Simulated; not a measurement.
Values are calculated unless marked as measured or tabulated.
Species: Sb IV. Configuration: [Kr] 4d10 5s2.

Level of theory: non-relativistic Kohn-Sham, exchange-only B88, spin-polarised, spherical densities, point nucleus; relativity is left out, which matters for an element this heavy (a radial shooting solver on a logarithmic mesh with Libxc functionals).

Energy parts (eV):
total: -171750.556
kinetic: 171750.556
electron-nucleus: -406859.132
Hartree: 67792.572
exchange: -4434.551

Orbitals (lengths in bohr, moments of r in powers of bohr; r(max) is where P^2 peaks):
1s: occ. 2; eigenvalue (eV) -29203.60; r(max) 0.01975
2s: occ. 2; eigenvalue (eV) -4363.827; r(max) 0.1093
2p: occ. 6; eigenvalue (eV) -4090.866; r(max) 0.08547
3s: occ. 2; eigenvalue (eV) -875.2848; r(max) 0.3127
3p: occ. 6; eigenvalue (eV) -761.9320; r(max) 0.2992
3d: occ. 10; eigenvalue (eV) -551.4103; r(max) 0.2448
4s: occ. 2; eigenvalue (eV) -165.5245; r(max) 0.7493
4p: occ. 6; eigenvalue (eV) -127.1470; r(max) 0.7736
4d: occ. 10; eigenvalue (eV) -62.8880; r(max) 0.8417
5s: occ. 2; eigenvalue (eV) -36.6107; r(max) 1.883

The highest occupied level is 5s at -36.611 eV. Summed over all electrons, <r^2> = 30.90 bohr^2, which gives a Langevin (diamagnetic) susceptibility term of -24.5 x 10^-6 cm^3/mol. Virial ratio -V/T = 2.00000. The electron density at the nucleus is 9.348e+04 e/bohr^3. The density falls to 0.001 e/bohr^3 at r = 3.53 bohr.

The run behind this took 0.18 s on one thread (processor not recorded).
